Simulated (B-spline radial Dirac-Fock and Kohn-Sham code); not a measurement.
## Total and shell-resolved photoionisation of At⁷⁺

System: At⁷⁺, configuration [Xe] 4f14 5d10.

Input file task.json (cfg lists n, l and occupation; rrms is the nuclear radius in fm):

```json
{"items": [{
  "Z": 85,
  "q": 7,
  "cfg": [[1, 0, 2], [2, 0, 2], [2, 1, 6], [3, 0, 2], [3, 1, 6], [3, 2, 10], [4, 0, 2], [4, 1, 6], [4, 2, 10], [4, 3, 14], [5, 0, 2], [5, 1, 6], [5, 2, 10]],
  "A": 210,
  "rrms": 5.5391,
  "do": ["binding", "quiet", "photo", "scan"],
  "hv": [60, 80, 192.0, 300, 600, 2000, 2980.0, 2984.4, 3860.0, 5910.0, 9251.7, 16800.0, 23100.0, 32200.0, 38800.0, 59318.2]
}]}
```

Run with: `python xray_run.py task.json out`

Level of theory: a relativistic central-field model (Hartree-Slater potential of the initial state, Latter tail, multipole expansion of the photon field, Dirac-Fock thresholds); a radial B-spline solver.

Computed thresholds (eV): K 95818.5, L1 17585.9, L2 16875.3, L3 14305.3, M1 4417.3, M2 4098.8, M3 3513.7, M4 3001.1, M5 2880.0, N1 1142.7, N2 1002.7, N3 855.4, N4 628.5, N5 601.1, N6 302.9, N7 296.6, O1 294.0, O2 242.2, O3 212.2, O4 134.3, O5 130.2.

| photon energy (eV) | total (b) | K (%) | L (%) | M (%) | N (%) | O (%) |
| --- | --- | --- | --- | --- | --- | --- |
| 192 | 295200 | – | – | – | – | 100.0 |
| 300 | 1.768e+06 | – | – | – | 74.0 | 26.0 |
| 600 | 3.601e+06 | – | – | – | 91.9 | 8.1 |
| 2000 | 523200 | – | – | – | 89.3 | 10.7 |
| 2980 | 554900 | – | – | 61.3 | 34.0 | 4.7 |
| 2984.4 | 553000 | – | – | 61.3 | 34.0 | 4.7 |
| 3860 | 485500 | – | – | 75.7 | 21.1 | 3.2 |
| 5910 | 190200 | – | – | 77.7 | 19.1 | 3.2 |
| 9251.7 | 61330 | – | – | 77.3 | 19.2 | 3.5 |
| 16800 | 31770 | – | 59.0 | 31.5 | 7.9 | 1.6 |
| 23100 | 22670 | – | 75.3 | 19.0 | 4.8 | 1.0 |
| 32200 | 9496 | – | 75.7 | 18.6 | 4.7 | 1.0 |
| 38800 | 5780 | – | 75.9 | 18.4 | 4.7 | 1.0 |
| 59318.2 | 1838 | – | 76.1 | 18.2 | 4.7 | 1.0 |
